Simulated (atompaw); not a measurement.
**Np: one change to a PAW (atompaw) potential, before and after**

neptunium (Np), PAW, made with atompaw 4.2.0.5 (LDA (PW92), scalar-relativistic). Core [Xe] 4f14 5d10, reference 5f3 6s2 6p6 6d2 7s2 7p0. Waves: 6s (bound): rc 1.60 bohr; 7s (bound): rc 3.00 bohr; 6p (bound): rc 3.00 bohr; 7p (bound, empty): rc 3.00 bohr; 6d (bound): rc 3.00 bohr; 6d channel at 0.35 Ry: rc 3.00 bohr; 5f (bound): rc 3.00 bohr; 5f channel at -0.15 Ry: rc 3.00 bohr. Local part: bessel scheme, radius 2.05 bohr. Core correction: smooth core density matched at 1.60 bohr. Augmentation charge: besselshape compensation charge, radius 2.75 bohr; PAW radius 3.00 bohr; waves and projectors: custom polynom2 7 10 vanderbiltortho.

All-electron outer shells of the reference configuration (LDA (PW92), scalar-relativistic, ld1.x):

```csv
shell,level (eV),outermost node (bohr),outermost maximum (bohr)
5p,-222.01,0.40,0.69
5d,-109.12,0.42,0.78
6s,-53.11,0.76,1.31
6p,-26.29,0.86,1.56
5f,-7.64,0.43,1.00
7s,-4.85,1.69,3.29
6d,-3.21,1.04,2.26
7p,-1.30,2.12,4.68
```

Change: local potential bessel scheme, radius 2.76 bohr.

Cutoffs: the cutoffs (Ry, on a coarse ladder) from which the occupation-weighted sum of valence levels, in a spherical-Bessel basis at the reference potential, stays within 10 and 1 mRy of its value at 400 Ry; they do not see the model core or the augmentation charge, which bear on the density cutoff.

Problem. What does the change do?

Solution. The potential gets neither clearly harder nor softer (25 Ry and 50 Ry → 25 Ry and 50 Ry); the bound ghost in s disappears; the range in which the s phases agree widens (upper end -0.1 → 4.0); the range in which the p phases agree narrows (upper end 4.5 → 1.1). A state that the projectors do not describe sees the local part alone, so a deeper or shallower local part can create or remove a ghost.

| quantity | base | changed |
| --- | --- | --- |
| cutoff, loose | 25 Ry | 25 Ry |
| cutoff, tight | 50 Ry | 50 Ry |
| bound ghosts | s | none |
| s: phases at 3.02 bohr within 0.05 rad from the reference energy up to (Ry; the scan ends near 5) | -0.1 | 4.0 |
| p: phases at 3.02 bohr within 0.05 rad from the reference energy up to (Ry; the scan ends near 5) | 4.5 | 1.1 |
| d: phases at 3.02 bohr within 0.05 rad from the reference energy up to (Ry; the scan ends near 5) | to the end of the scan | 2.8 |
| f: phases at 3.02 bohr within 0.05 rad from the reference energy up to (Ry; the scan ends near 5) | 1.0 | 1.0 |
| lowest overlap eigenvalue by channel | s 0.37, p 0.80, d 0.88, f 1.00 | s 0.39, p 0.81, d 0.89, f 1.00 |

 A true bound ghost makes a file unfit for plane-wave use even where its test errors are small: the radial tests pick states by their node count and pass the ghost by. The cutoffs see the waves, projectors and local potential, not the compensation charge or the core.

Of two timed runs behind this, the shorter needed 26 s of wall time and the longer 27 s, on one thread (processor not recorded).
